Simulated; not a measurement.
Fractional charge and spin in the 6s shell of francium: the spin-up occupation runs from 0 to 1 and the spin-down occupation from 0 to 1; the fullest corner is Fr+, [Xe] 4f14 5d10 6p6 6s(up 1, down 1). Calculated with a radial shooting solver on a logarithmic mesh with Libxc functionals: scalar-relativistic Kohn-Sham, PBE, spin-polarised, spherical densities, finite nucleus; Fermi nuclear charge, rms radius of each element as measured or else 0.836 A^(1/3) + 0.57 fm. Energy (eV) above the fullest corner. The planes named below are the two flat planes that join the four corners, with an edge along up + down = one added electron.

\begin{tabular}{lrrrrr}
down \ up & 0 & 0.25 & 0.5 & 0.75 & 1 \\ \hline
0 & 89.797 & 76.021 & 62.964 & 50.617 & 38.973 \\
0.25 & 76.021 & 63.016 & 50.721 & 39.126 & 28.223 \\
0.5 & 62.964 & 50.721 & 39.176 & 28.323 & 18.151 \\
0.75 & 50.617 & 39.126 & 28.323 & 18.200 & 8.747 \\
1 & 38.973 & 28.223 & 18.151 & 8.747 & 0.000 \\
\end{tabular}

Corners above the fullest one (they belong to Fr2+ and the next ion): (up 1, down 0) 38.973 eV, (up 0, down 1) 38.973 eV, (up 0, down 0) 89.797 eV. With half an added electron in each spin the energy lies 0.203 eV from the planes, and with half an added electron in spin up alone -1.421 eV. The planes are only a guide here: the flat-plane condition holds for ground states with one frontier orbital, while this shell lies below other occupied shells, so the corners above the fullest one are inner-hole states and not the ground states of those ions.

Cost: 15 timed runs behind this took 0.27 to 0.29 s of wall time each (median 0.28 s), on one thread (processor not recorded).
